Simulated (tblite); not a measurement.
Record of a relaxation.

Species: C3H11FOSi3.
SMILES with atom numbers: `[CH3:1][Si@@H:2]([SiH3:3])[SiH2:4][C@@H:5]([F:6])[CH:7]=[O:8]` (hydrogens: H9, H10, H11 on C1; H12 on Si2; H13, H14, H15 on Si3; H16, H17 on Si4; H18 on C5; H19 on C7)

Computed with GFN2-xTB (tblite), gas phase: L-BFGS steps from a force-field or distance-geometry start until the largest atomic force falls under 0.01 eV/Å. 7 of its 171 geometries are shown.

Step 0: E = -705.9316 eV, largest atomic force 3.071 eV/Å
```
atom  x, y, z in Å  |  force x, y, z in eV/Å
C1     -2.640   -0.877    0.566   -1.453  -0.490   0.580
Si2    -1.206   -0.220   -0.392    1.015   0.482  -0.854
Si3    -0.949    2.014    0.027   -0.242   0.747   0.090
Si4     0.703   -1.303    0.285   -2.153  -1.189   1.839
C5      2.193   -0.669   -0.575    1.572   0.879  -0.403
F6      1.927   -0.656   -1.929    0.176   0.092  -0.369
C7      2.724    0.682   -0.163   -0.364   0.665   2.271
O8      2.514    1.218    0.929    0.264  -1.339  -2.195
H9     -2.522   -0.730    1.646   -0.035  -0.035  -0.327
H10    -2.790   -1.948    0.398    0.000   0.191   0.095
H11    -3.578   -0.376    0.266    0.423  -0.251   0.218
H12    -1.431   -0.463   -1.835   -0.113  -0.068   0.058
H13    -0.801    2.268    1.489    0.010   0.035  -0.502
H14    -2.163    2.746   -0.445    0.422  -0.054   0.192
H15     0.216    2.540   -0.723   -0.269  -0.004   0.246
H16     0.837   -1.246    1.786    0.273  -0.029  -0.716
H17     0.527   -2.755   -0.013    0.432   0.273   0.046
H18     3.024   -1.373   -0.447    0.170   0.038   0.019
H19     3.408    1.157   -0.878   -0.128   0.055  -0.287
```

Step 28: E = -706.4465 eV, largest atomic force 0.280 eV/Å
```
atom  x, y, z in Å  |  force x, y, z in eV/Å
C1     -2.668   -0.867    0.564   -0.121  -0.055   0.043
Si2    -1.166   -0.143   -0.359    0.081  -0.003   0.056
Si3    -0.996    2.153   -0.011    0.058   0.096   0.036
Si4     0.681   -1.400    0.307   -0.037  -0.011  -0.089
C5      2.289   -0.760   -0.604    0.043  -0.050   0.025
F6      2.189   -0.792   -1.985   -0.094   0.039   0.094
C7      2.601    0.595   -0.125    0.066   0.003   0.048
O8      2.651    0.885    1.046    0.028   0.099  -0.260
H9     -2.604   -0.753    1.641    0.098   0.051   0.047
H10    -2.790   -1.925    0.364    0.042  -0.101  -0.026
H11    -3.587   -0.385    0.250   -0.057   0.085  -0.040
H12    -1.452   -0.447   -1.771   -0.001  -0.017  -0.161
H13    -0.810    2.429    1.419    0.003   0.024  -0.061
H14    -2.161    2.934   -0.447    0.017  -0.056   0.013
H15     0.155    2.700   -0.740   -0.047  -0.021   0.046
H16     1.052   -1.276    1.716    0.025  -0.031   0.023
H17     0.726   -2.842    0.009   -0.015  -0.013  -0.005
H18     3.111   -1.431   -0.344   -0.001  -0.052   0.033
H19     2.768    1.335   -0.937   -0.086   0.010   0.177
```

Step 57: E = -706.4836 eV, largest atomic force 0.026 eV/Å
```
atom  x, y, z in Å  |  force x, y, z in eV/Å
C1     -2.634   -0.847    0.545    0.006   0.004  -0.008
Si2    -1.122   -0.136   -0.381    0.006  -0.007  -0.013
Si3    -0.976    2.167   -0.018   -0.001   0.000   0.001
Si4     0.677   -1.440    0.322    0.019  -0.014   0.011
C5      2.300   -0.778   -0.550   -0.013  -0.011   0.008
F6      2.119   -0.831   -1.921   -0.003   0.015   0.002
C7      2.558    0.597   -0.110    0.003   0.009   0.003
O8      2.847    0.917    1.016   -0.007  -0.012  -0.018
H9     -2.536   -0.717    1.619   -0.003   0.000  -0.002
H10    -2.757   -1.910    0.355   -0.007  -0.002   0.003
H11    -3.552   -0.354    0.240   -0.005   0.005   0.000
H12    -1.375   -0.419   -1.812    0.006  -0.006   0.012
H13    -0.787    2.471    1.402    0.002   0.001   0.003
H14    -2.186    2.874   -0.450    0.000  -0.001   0.006
H15     0.141    2.764   -0.752   -0.004   0.004  -0.009
H16     1.035   -1.393    1.743    0.003   0.007  -0.012
H17     0.714   -2.865   -0.047   -0.006   0.014   0.001
H18     3.128   -1.444   -0.306    0.007  -0.004   0.002
H19     2.396    1.353   -0.904   -0.003  -0.002   0.009
```

Step 85: E = -706.4861 eV, largest atomic force 0.019 eV/Å
```
atom  x, y, z in Å  |  force x, y, z in eV/Å
C1     -2.642   -0.824    0.522    0.010  -0.009   0.006
Si2    -1.098   -0.155   -0.381   -0.008   0.005  -0.009
Si3    -0.972    2.150   -0.027   -0.004   0.013  -0.002
Si4     0.694   -1.452    0.353    0.005  -0.014  -0.008
C5      2.289   -0.773   -0.556   -0.007  -0.003   0.001
F6      2.064   -0.787   -1.922   -0.004   0.003  -0.003
C7      2.552    0.590   -0.085    0.011   0.012   0.010
O8      2.869    0.879    1.041    0.004  -0.004  -0.016
H9     -2.553   -0.690    1.596   -0.015   0.004   0.010
H10    -2.794   -1.884    0.339   -0.006  -0.007  -0.010
H11    -3.541   -0.304    0.202    0.008  -0.010   0.002
H12    -1.319   -0.457   -1.813   -0.002  -0.002   0.001
H13    -0.701    2.453    1.380    0.013   0.005  -0.009
H14    -2.229    2.822   -0.373    0.000   0.001   0.007
H15     0.070    2.788   -0.834    0.002  -0.006   0.001
H16     1.084   -1.391    1.765   -0.012   0.008  -0.003
H17     0.728   -2.881   -0.003    0.002   0.013   0.001
H18     3.126   -1.443   -0.359    0.004   0.002   0.007
H19     2.362    1.369   -0.852   -0.003  -0.012   0.014
```

Step 113: E = -706.4967 eV, largest atomic force 0.039 eV/Å
```
atom  x, y, z in Å  |  force x, y, z in eV/Å
C1     -2.687   -0.847    0.456    0.001   0.003   0.005
Si2    -1.113   -0.188   -0.401   -0.005   0.004   0.007
Si3    -0.935    2.122   -0.092    0.017   0.012   0.003
Si4     0.689   -1.429    0.412   -0.002  -0.028  -0.016
C5      2.252   -0.723   -0.536   -0.004   0.003   0.007
F6      1.916   -0.606   -1.876    0.000   0.006   0.000
C7      2.597    0.583    0.032   -0.009  -0.014  -0.019
O8      3.110    0.753    1.109    0.001   0.004   0.039
H9     -2.644   -0.701    1.532   -0.001  -0.003   0.002
H10    -2.836   -1.907    0.275    0.009   0.004   0.005
H11    -3.570   -0.328    0.093   -0.001  -0.008   0.008
H12    -1.297   -0.520   -1.831    0.009  -0.002   0.000
H13    -0.211    2.438    1.142    0.012  -0.009  -0.013
H14    -2.241    2.781    0.009    0.005  -0.006  -0.019
H15    -0.217    2.758   -1.200   -0.017   0.006   0.012
H16     1.065   -1.313    1.824   -0.001   0.008  -0.010
H17     0.769   -2.867    0.106   -0.009   0.005   0.002
H18     3.075   -1.434   -0.468   -0.003   0.006  -0.001
H19     2.270    1.437   -0.595   -0.003   0.008  -0.010
```

Step 142: E = -706.4994 eV, largest atomic force 0.021 eV/Å
```
atom  x, y, z in Å  |  force x, y, z in eV/Å
C1     -2.671   -0.852    0.471   -0.001   0.002   0.006
Si2    -1.118   -0.187   -0.418   -0.003   0.012   0.010
Si3    -0.911    2.124   -0.122    0.005  -0.008  -0.010
Si4     0.674   -1.440    0.392   -0.003  -0.009  -0.006
C5      2.238   -0.711   -0.533    0.002  -0.005  -0.001
F6      1.916   -0.565   -1.873    0.009   0.010   0.004
C7      2.568    0.584    0.070    0.007   0.004  -0.019
O8      3.035    0.730    1.171    0.005   0.013   0.014
H9     -2.612   -0.689    1.544   -0.005  -0.001   0.007
H10    -2.799   -1.919    0.310   -0.009   0.004   0.005
H11    -3.571   -0.359    0.117    0.001   0.001  -0.002
H12    -1.322   -0.528   -1.844    0.005   0.002  -0.002
H13    -0.114    2.435    1.068   -0.009  -0.008   0.002
H14    -2.211    2.782    0.041    0.001   0.001   0.004
H15    -0.254    2.769   -1.260   -0.003  -0.006  -0.010
H16     1.037   -1.326    1.807   -0.001  -0.007  -0.006
H17     0.759   -2.876    0.081    0.002  -0.002  -0.005
H18     3.067   -1.416   -0.472   -0.002  -0.004   0.003
H19     2.277    1.451   -0.557   -0.002   0.000   0.006
```

Step 170: E = -706.5029 eV, largest atomic force 0.008 eV/Å
```
atom  x, y, z in Å  |  force x, y, z in eV/Å
C1     -2.657   -0.818    0.541   -0.001  -0.005  -0.001
Si2    -1.128   -0.204   -0.426    0.002   0.004  -0.001
Si3    -0.894    2.108   -0.180    0.004   0.005  -0.005
Si4     0.673   -1.491    0.307    0.002  -0.001   0.004
C5      2.263   -0.685   -0.504   -0.002  -0.002  -0.001
F6      2.019   -0.529   -1.859    0.003   0.007  -0.001
C7      2.514    0.611    0.133    0.001  -0.001  -0.002
O8      2.894    0.759    1.267    0.002   0.000  -0.001
H9     -2.564   -0.611    1.603    0.003   0.001  -0.002
H10    -2.802   -1.888    0.429   -0.001  -0.008   0.000
H11    -3.562   -0.330    0.192    0.001   0.006   0.002
H12    -1.395   -0.565   -1.837   -0.005   0.000   0.003
H13    -0.074    2.434    0.989   -0.001   0.001   0.001
H14    -2.183    2.782    0.002    0.002  -0.001  -0.007
H15    -0.258    2.718   -1.350   -0.005  -0.002   0.004
H16     1.004   -1.503    1.734    0.000  -0.003  -0.001
H17     0.781   -2.891   -0.136   -0.002   0.000   0.004
H18     3.109   -1.364   -0.402   -0.002  -0.002  -0.001
H19     2.250    1.476   -0.509    0.000   0.002   0.006
```

Problem. Summarise the path.

Solution. The energy falls by 0.5713 eV from step 0 to step 170; nine tenths of that is first reached at step 28. It falls at every step. The largest force goes from 3.071 to 0.008 eV/Å. Among the bonds Si4–C5 changes most, from 1.834 to 1.958 Å; the atoms move by 0.472 Å rms after alignment.

Problem. Follow the three bonds and two angles with the largest change from start to end.

Solution. 
```json
{"step": "0", "E above end (eV)": "0.5713", "largest force (eV/Å)": "3.071", "Si4–C5 (Å)": "1.834", "C1–Si2 (Å)": "1.845", "Si2–Si3 (Å)": "2.287", "Si2–Si4–H17 (°)": "107.6", "C5–Si4–H16 (°)": "112.4"}
{"step": "7", "E above end (eV)": "0.2023", "largest force (eV/Å)": "0.345", "Si4–C5 (Å)": "1.956", "C1–Si2 (Å)": "1.909", "Si2–Si3 (Å)": "2.303", "Si2–Si4–H17 (°)": "115.2", "C5–Si4–H16 (°)": "105.3"}
{"step": "15", "E above end (eV)": "0.1200", "largest force (eV/Å)": "0.160", "Si4–C5 (Å)": "1.936", "C1–Si2 (Å)": "1.915", "Si2–Si3 (Å)": "2.333", "Si2–Si4–H17 (°)": "120.6", "C5–Si4–H16 (°)": "102.3"}
{"step": "22", "E above end (eV)": "0.0825", "largest force (eV/Å)": "0.191", "Si4–C5 (Å)": "1.952", "C1–Si2 (Å)": "1.914", "Si2–Si3 (Å)": "2.348", "Si2–Si4–H17 (°)": "121.2", "C5–Si4–H16 (°)": "101.9"}
{"step": "30", "E above end (eV)": "0.0478", "largest force (eV/Å)": "0.240", "Si4–C5 (Å)": "1.961", "C1–Si2 (Å)": "1.904", "Si2–Si3 (Å)": "2.331", "Si2–Si4–H17 (°)": "119.0", "C5–Si4–H16 (°)": "102.1"}
{"step": "37", "E above end (eV)": "0.0313", "largest force (eV/Å)": "0.104", "Si4–C5 (Å)": "1.963", "C1–Si2 (Å)": "1.911", "Si2–Si3 (Å)": "2.338", "Si2–Si4–H17 (°)": "118.4", "C5–Si4–H16 (°)": "101.0"}
{"step": "44", "E above end (eV)": "0.0235", "largest force (eV/Å)": "0.077", "Si4–C5 (Å)": "1.954", "C1–Si2 (Å)": "1.910", "Si2–Si3 (Å)": "2.336", "Si2–Si4–H17 (°)": "118.7", "C5–Si4–H16 (°)": "100.9"}
{"step": "52", "E above end (eV)": "0.0198", "largest force (eV/Å)": "0.041", "Si4–C5 (Å)": "1.955", "C1–Si2 (Å)": "1.910", "Si2–Si3 (Å)": "2.335", "Si2–Si4–H17 (°)": "118.9", "C5–Si4–H16 (°)": "102.5"}
{"step": "59", "E above end (eV)": "0.0192", "largest force (eV/Å)": "0.026", "Si4–C5 (Å)": "1.957", "C1–Si2 (Å)": "1.911", "Si2–Si3 (Å)": "2.335", "Si2–Si4–H17 (°)": "118.9", "C5–Si4–H16 (°)": "102.8"}
{"step": "67", "E above end (eV)": "0.0187", "largest force (eV/Å)": "0.019", "Si4–C5 (Å)": "1.957", "C1–Si2 (Å)": "1.910", "Si2–Si3 (Å)": "2.337", "Si2–Si4–H17 (°)": "118.5", "C5–Si4–H16 (°)": "102.7"}
{"step": "74", "E above end (eV)": "0.0180", "largest force (eV/Å)": "0.017", "Si4–C5 (Å)": "1.956", "C1–Si2 (Å)": "1.910", "Si2–Si3 (Å)": "2.336", "Si2–Si4–H17 (°)": "118.5", "C5–Si4–H16 (°)": "102.3"}
{"step": "81", "E above end (eV)": "0.0171", "largest force (eV/Å)": "0.023", "Si4–C5 (Å)": "1.956", "C1–Si2 (Å)": "1.910", "Si2–Si3 (Å)": "2.335", "Si2–Si4–H17 (°)": "118.5", "C5–Si4–H16 (°)": "102.4"}
{"step": "89", "E above end (eV)": "0.0161", "largest force (eV/Å)": "0.046", "Si4–C5 (Å)": "1.956", "C1–Si2 (Å)": "1.911", "Si2–Si3 (Å)": "2.337", "Si2–Si4–H17 (°)": "119.2", "C5–Si4–H16 (°)": "102.7"}
{"step": "96", "E above end (eV)": "0.0146", "largest force (eV/Å)": "0.077", "Si4–C5 (Å)": "1.959", "C1–Si2 (Å)": "1.911", "Si2–Si3 (Å)": "2.338", "Si2–Si4–H17 (°)": "120.2", "C5–Si4–H16 (°)": "103.1"}
{"step": "103", "E above end (eV)": "0.0120", "largest force (eV/Å)": "0.055", "Si4–C5 (Å)": "1.959", "C1–Si2 (Å)": "1.909", "Si2–Si3 (Å)": "2.338", "Si2–Si4–H17 (°)": "121.0", "C5–Si4–H16 (°)": "103.4"}
{"step": "111", "E above end (eV)": "0.0065", "largest force (eV/Å)": "0.028", "Si4–C5 (Å)": "1.961", "C1–Si2 (Å)": "1.909", "Si2–Si3 (Å)": "2.337", "Si2–Si4–H17 (°)": "119.7", "C5–Si4–H16 (°)": "103.5"}
{"step": "118", "E above end (eV)": "0.0055", "largest force (eV/Å)": "0.039", "Si4–C5 (Å)": "1.959", "C1–Si2 (Å)": "1.909", "Si2–Si3 (Å)": "2.336", "Si2–Si4–H17 (°)": "119.3", "C5–Si4–H16 (°)": "103.1"}
{"step": "126", "E above end (eV)": "0.0049", "largest force (eV/Å)": "0.016", "Si4–C5 (Å)": "1.959", "C1–Si2 (Å)": "1.910", "Si2–Si3 (Å)": "2.338", "Si2–Si4–H17 (°)": "119.6", "C5–Si4–H16 (°)": "103.0"}
{"step": "133", "E above end (eV)": "0.0043", "largest force (eV/Å)": "0.020", "Si4–C5 (Å)": "1.958", "C1–Si2 (Å)": "1.910", "Si2–Si3 (Å)": "2.338", "Si2–Si4–H17 (°)": "119.5", "C5–Si4–H16 (°)": "103.3"}
{"step": "140", "E above end (eV)": "0.0036", "largest force (eV/Å)": "0.028", "Si4–C5 (Å)": "1.959", "C1–Si2 (Å)": "1.910", "Si2–Si3 (Å)": "2.337", "Si2–Si4–H17 (°)": "119.6", "C5–Si4–H16 (°)": "103.2"}
{"step": "148", "E above end (eV)": "0.0028", "largest force (eV/Å)": "0.021", "Si4–C5 (Å)": "1.958", "C1–Si2 (Å)": "1.909", "Si2–Si3 (Å)": "2.337", "Si2–Si4–H17 (°)": "120.2", "C5–Si4–H16 (°)": "103.0"}
{"step": "155", "E above end (eV)": "0.0022", "largest force (eV/Å)": "0.033", "Si4–C5 (Å)": "1.958", "C1–Si2 (Å)": "1.909", "Si2–Si3 (Å)": "2.337", "Si2–Si4–H17 (°)": "119.8", "C5–Si4–H16 (°)": "103.3"}
{"step": "163", "E above end (eV)": "0.0004", "largest force (eV/Å)": "0.022", "Si4–C5 (Å)": "1.958", "C1–Si2 (Å)": "1.910", "Si2–Si3 (Å)": "2.338", "Si2–Si4–H17 (°)": "119.4", "C5–Si4–H16 (°)": "103.1"}
{"step": "170", "E above end (eV)": "0.0000", "largest force (eV/Å)": "0.008", "Si4–C5 (Å)": "1.958", "C1–Si2 (Å)": "1.910", "Si2–Si3 (Å)": "2.337", "Si2–Si4–H17 (°)": "119.1", "C5–Si4–H16 (°)": "103.0"}
```

What follows is the cost of the whole relaxation. On an Arm Neoverse N1 with one thread, no GPU (shared host), this took 2.9 s of wall time.
